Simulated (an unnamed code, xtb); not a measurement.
PBE against PBE0 for C3H12Si2 (SMILES CC(C)([SiH3])[SiH3]), multiplicity 1. Each level is taken at its own relaxed geometries (xtb for GFN2-xTB; the unnamed code for the rest; where no basis is named, def2-TZVP; DFT functionals carry a dispersion term only where D3 is named).

The structure compared is the lowest at PBE0 among those that both levels reach and that pass the checks made (modes over 15 cm⁻¹, clear bonding, no singlet with degenerate open orbitals and, where defined, T1 under 0.022 for singlets or 0.03 for open shells and <S²> within 0.1 of the pure value). Its geometry at PBE0:

```xyz
17

C     -0.0816    -0.9285     1.3075
C     -0.0814    -0.0038     0.0813
C     -1.3374     0.8799     0.0816
Si     1.4498     1.0949     0.1332
Si    -0.0614    -1.0520    -1.4857
H     -0.9657    -1.5759     1.3115
H     -0.1030    -0.3487     2.2371
H      0.8001    -1.5744     1.3419
H     -1.3837     1.4969     0.9860
H     -2.2474     0.2697     0.0611
H     -1.3727     1.5534    -0.7792
H      1.4876     2.0114    -1.0392
H      1.4186     1.9180     1.3761
H      2.6931     0.2762     0.1404
H      1.1394    -1.9311    -1.5233
H     -1.2785    -1.9127    -1.5136
H     -0.0628    -0.1924    -2.7010
```
Charge 0, spin multiplicity 1.

```tsv
quantity	GFN2-xTB	PBE	PBE0	PBE − PBE0
Cs saddle (mode on H atoms) above the C2v minimum (kcal/mol)	1.8	1.9	1.9	0.0
mean C–C bond (Å)	1.531	1.545	1.536	+0.009
mean C–H bond (Å)	1.090	1.102	1.095	+0.007
mean C–Si bond (Å)	1.912	1.899	1.885	+0.014
mean Si–H bond (Å)	1.465	1.498	1.489	+0.009
highest mode (cm⁻¹)	3018	3024	3106	-82
harmonic zero-point energy (kcal/mol)	81.65	80.67	83.19	-2.52
```

Energy differences are electronic, without zero-point terms. The ab initio and DFT runs are restricted. Only some starts were tried; other isomers or loose complexes may lie lower. Modes are matched by rank, not by symmetry. 

PBE0 is itself an approximate functional, so these are differences between two approximations. Differences are taken before rounding.
Bonds are judged by distance (1.2 times the sum of covalent radii, 1.32 for bridging hydrogen, 1.5 where pieces are held stiffly; atoms across a flat four-ring of two O, N, S or halogen bridges, and doubly bridged s-block atoms, are not joined).
